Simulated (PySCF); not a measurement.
From one molecule to another.

First species: C2H6GeSi.
SMILES: `C#[C][GeH2][SiH3]`

Second species: C₄H₁₀BF₂NSi.
Cartesian coordinates in Å at the PBE0-D3(BJ)/def2-SVP level; atoms count from 1:
```xyz
19
C4H10BF2NSi angstrom
F      2.7444    2.2864    1.2289
B      3.1900    1.2116    0.6011
F      4.5018    1.1184    0.4765
Si     1.9995   -0.2526   -0.1530
N      0.3331    0.0704    0.1679
C     -0.2142    1.2428    0.8449
C     -1.6701    0.8680    1.1033
C     -2.0053   -0.0187   -0.0903
C     -0.7265   -0.8325   -0.2658
H      2.4519   -1.5605    0.4348
H      2.2846   -0.3732   -1.6252
H     -0.1568    2.1499    0.2109
H      0.3252    1.4743    1.7773
H     -1.7488    0.2877    2.0375
H     -2.3240    1.7471    1.1981
H     -2.1803    0.6034   -0.9836
H     -2.8948   -0.6473    0.0602
H     -0.7601   -1.7507    0.3553
H     -0.5847   -1.1606   -1.3114
```

Levels: CAM-B3LYP/def2-SVPD for HOMO energy, LUMO energy, HOMO–LUMO gap and static isotropic polarisability; TDDFT CAM-B3LYP/def2-SVPD for lowest singlet excitation; TDA CAM-B3LYP/def2-SVPD for lowest triplet excitation (Tamm–Dancoff); ΔSCF CAM-B3LYP/def2-SVPD for vertical ionisation energy. Geometries: PBE0-D3(BJ)/def2-SVP. Each structure is a single optimised conformer of the isolated species, non-relativistic unless stated. Electronic properties by PySCF.

Values for the first species:

* HOMO energy: -9.06 eV
* LUMO energy: 0.80 eV
* HOMO–LUMO gap: 9.86 eV
* Lowest singlet excitation: 6.03 eV
* Lowest triplet excitation (Tamm–Dancoff): 4.97 eV
* Static isotropic polarisability: 84.5 au
* Vertical ionisation energy: 9.86 eV

(1) Estimate the same properties for the second species, and the change in each.

Results:

(1) 
| property | first | second | second less first |
| --- | --- | --- | --- |
| HOMO energy | -9.06 eV | -7.63 eV | +1.43 eV |
| LUMO energy | 0.80 eV | 0.18 eV | -0.62 eV |
| HOMO–LUMO gap | 9.86 eV | 7.81 eV | -2.05 eV |
| lowest singlet excitation | 6.03 eV | 4.88 eV | -1.15 eV |
| lowest triplet excitation (Tamm–Dancoff) | 4.97 eV | 4.68 eV | -0.29 eV |
| static isotropic polarisability | 84.5 au | 93.3 au | +8.8 au |
| vertical ionisation energy | 9.86 eV | 8.19 eV | -1.67 eV |

On the first: S1 lies 3.83 eV below the HOMO–LUMO gap. The vertical singlet–triplet gap S1 − T1 is 1.06 eV (TDDFT singlet less Tamm–Dancoff triplet). The calculation is non-relativistic and has no spin–orbit coupling, an omission that weighs most on germanium.

On the second: The polarisability is 13.82 Å³ as a volume (1 au = 0.148185 Å³), or 1.20 au for each of the 78 electrons. No computed singlet falls in the visible range (750 to 380 nm, 1.65 to 3.26 eV); S1 lies 1.62 eV above its blue end.

Cost: of two timed runs behind this (TDDFT CAM-B3LYP/def2-SVPD; inputs of 10 to 19 atoms), the shorter needed 31 s of wall time and the longer 5 min, on one thread of Arm Neoverse N1 (where recorded). Some hosts were shared, so the times are rough.
